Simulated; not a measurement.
Consider the formal exchange of groups at a B–C bond: `CB1B[SiH2]1` + `[GaH3]` → `[GaH2][B]1B[SiH2]1` + CH₄.

Isolated molecules relaxed with PBE0-D4/def2-TZVP; ΔE leaves out vibrations. CBS: MP2 limit from def2 TZ/QZ plus the TZ coupled-cluster correction, frozen cores. This one scheme is used for every species. DFT in def2-TZVPP. For Ga outer-core shells are correlated without core-valence functions, which leaves a few kJ/mol of doubt a bond. Scalar relativity is left out up to krypton.

`CB1B[SiH2]1`:

Cartesian coordinates in Å:
```
C 1.719 -0.067 -0.172
B 0.430 0.133 0.623
B -0.937 0.302 1.267
Si -1.686 -0.065 -0.420
H 1.508 -0.277 -1.224
H 2.344 0.830 -0.129
H 2.297 -0.907 0.226
H -1.604 0.521 2.221
H -0.929 -0.352 -1.667
H -3.142 -0.117 -0.726
```

`[GaH3]`:

Z-matrix (Å, degrees):
```
Ga
H 1 1.568
H 1 1.568 2 120.0
H 1 1.568 2 120.0 3 -179.9
```

`[GaH2][B]1B[SiH2]1`:

Cartesian coordinates in Å:
```
Ga 0.078 0.780 -1.875
B -0.044 -0.654 -0.428
B 0.273 -1.761 0.528
Si -0.206 0.182 1.288
H -0.553 0.516 -3.290
H 0.754 2.168 -1.585
H 0.410 -2.588 1.361
H -0.515 -0.312 2.657
H -0.196 1.668 1.343
```

CH₄:

```xyz
5

C     0.000    0.000    0.000
H     0.160   -0.396    1.003
H    -0.875    0.650    0.002
H    -0.161   -0.824   -0.694
H     0.876    0.570   -0.310
```

```csv
species,r2SCAN0-D4 energy (Eh)
`CB1B[SiH2]1`,-380.76920
`[GaH3]`,-1926.57992
`[GaH2][B]1B[SiH2]1`,-2266.86481
CH₄,-40.49857
```

**Question.** Work out ΔE.

**Answer.** ΔE = (-2266.86481) + (-40.49857) − (-380.76920) − (-1926.57992) = -0.01426 Eh = -37.4 kJ/mol. CCSD(T)/CBS gives -47.4 kJ/mol.

Largest T1 diagnostic among the species: 0.015.

Leaving LDA and LC-ωPBE aside and taking each functional with its dispersion term where it has one, the values, not all of them listed here, spread over 17.2 kJ/mol, from PBE-QIDH to B97M-V. LDA lies +4.7 kJ/mol from PBE without D4. At CCSD(T), def2-SVP lies +10.3 kJ/mol from the extrapolated value and def2-TZVPP +2.8 kJ/mol. In def2-TZVPP, CCSD(T) changes the Hartree–Fock value by −22.5 kJ/mol (the triples alone add −3.4 kJ/mol) and MP2 changes it by −29.5 kJ/mol.

Wall times of runs on species here (4 to 10 atoms): CCSD(T)/def2-SVP single point (4 runs), 0.2 to 8.5 s each; PBE0-D4/def2-TZVPP single point (4 runs), 0.25 to 7 s each; LC-wPBE/def2-TZVPP single point (2 runs), 2.9 to 5.5 s each; B97M-V/def2-TZVPP single point (4 runs), 1 to 19 s each; CCSD(T)/def2-TZVPP single point (4 runs), 0.55 s to 2.6 min each; PBE0-D4/def2-TZVP vibrational analysis (4 runs), 1.7 s to 3.6 min each. They ran on 2 threads of Arm Neoverse V1 or Arm Neoverse V2 (where recorded). Some hosts were shared with other jobs. The program was a development build.
